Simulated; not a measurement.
Calculated with a radial shooting solver on a logarithmic mesh with Libxc functionals: scalar-relativistic Kohn-Sham, LDA (Slater exchange, VWN5 correlation), spin-polarised, spherical densities, finite nucleus; Fermi nuclear charge, rms radius of each element as measured or else 0.836 A^(1/3) + 0.57 fm. Response by self-consistent Sternheimer equations with the Hartree and adiabatic LDA kernel, the relativistic mass of each level held fixed and spin-orbit coupling left out. For heavy and open-shell atoms this level of theory can miss by tens of per cent. Rank Po4+, At5+, Hg, Fr7+, Tl+, Ra8+, Rn6+, Bi3+, Pb2+ (NIST ground configurations) by static dipole polarisability, largest first.

Answer. Hg 33.76, Tl+ 19.33, Pb2+ 12.95, Bi3+ 9.387, Po4+ 7.148, At5+ 5.630, Rn6+ 4.545, Fr7+ 3.741, Ra8+ 3.126 bohr^3.

Time and hardware: 9 timed runs behind this needed 3.1 to 8.3 s of wall time each (median 3.1 s), on one thread (processor not recorded).
